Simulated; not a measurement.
Results of a calculation; reference values are marked as such.
Correlation energies from several functionals, in hartree. Species: C2+ [He] 2s2; C5+ 1s1; Zn2+ [Ar] 3d10; He [He]. Level of theory: non-relativistic Kohn-Sham, exchange-only B88, spin-polarised, spherical densities, point nucleus (a radial shooting solver on a logarithmic mesh with Libxc functionals). Every spin shell is full or empty, so the densities are truly spherical. Functionals are evaluated on that one density, not self-consistently.

PW92: C2+ -0.27389; C5+ -0.042943; Zn2+ -2.5716; He -0.11165
PZ: C2+ -0.27364; C5+ -0.043197; Zn2+ -2.5672; He -0.11147
Wigner: C2+ -0.19948; C5+ 0; Zn2+ -1.5009; He -0.095502
Chachiyo: C2+ -0.26805; C5+ -0.042506; Zn2+ -2.5329; He -0.10861
LYP: C2+ -0.11464; C5+ 0; Zn2+ -1.3721; He -0.043671
OP (B88): C2+ -0.12154; C5+ 0; Zn2+ -1.3334; He -0.051022
SCAN: C2+ -0.096161; C5+ 0; Zn2+ -1.3639; He -0.037673
r2SCAN: C2+ -0.096449; C5+ 0; Zn2+ -1.3710; He -0.037673
Tao-Mo: C2+ -0.074297; C5+ 0; Zn2+ -1.2951; He -0.028485

Run times: 4 timed runs behind this needed 0.05 to 0.17 s of wall time each, on one thread (processor not recorded).
